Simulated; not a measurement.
Species: Tb3+. Configuration: [Xe] 4f8. Method: scalar-relativistic Kohn-Sham, r2SCAN, spin-unpolarised, spherical densities, finite nucleus; meta-GGA in the generalised Kohn-Sham scheme; Fermi nuclear charge, rms radius 5.06 fm; computed with a radial shooting solver on a logarithmic mesh with Libxc functionals.

Local quantities along the radius. ELF = 1/(1 + alpha^2) is the electron localisation function; alpha = (tau - tau_W)/tau_unif compares the Pauli kinetic energy density with that of the uniform gas. tau is taken from the large components.

```
   r/bohr * ELF (the largest magnitude, 0.999, reaches the edge; | marks zero)
 0.001405 |                                                      *
 0.001905 |                                                      *
 0.002561 |                                                      *
  0.00347 |                                                      *
 0.004666 |                                                      *
 0.006323 |                                                      *
 0.008502 |                                                      *
  0.01152 |                                                    *
  0.01549 |                                                *
  0.02099 |                                 *
  0.02823 |                  *
  0.03825 |                     *
  0.05143 |                                   *
   0.0697 |                                        *
  0.09371 |                           *
    0.127 |                  *
   0.1708 |                                  *
   0.2314 |                                      *
   0.3111 |              *
   0.4217 |                        *
   0.5715 |                                       *
   0.7684 |                         *
    1.041 |                 *
      1.4 |                                *
    1.897 |                                *
    2.551 |          *
    3.457 *
    4.648 *
```

On this mesh the ELF has minima near r = 0.033, 0.13, 0.36, 0.89 bohr, which separate the shells, and maxima near 0.070 (0.74), 0.20 (0.74), 0.57 (0.72), 1.6 (0.66).

Time and hardware: the calculation behind this took 0.17 s of wall time on one thread (processor not recorded).
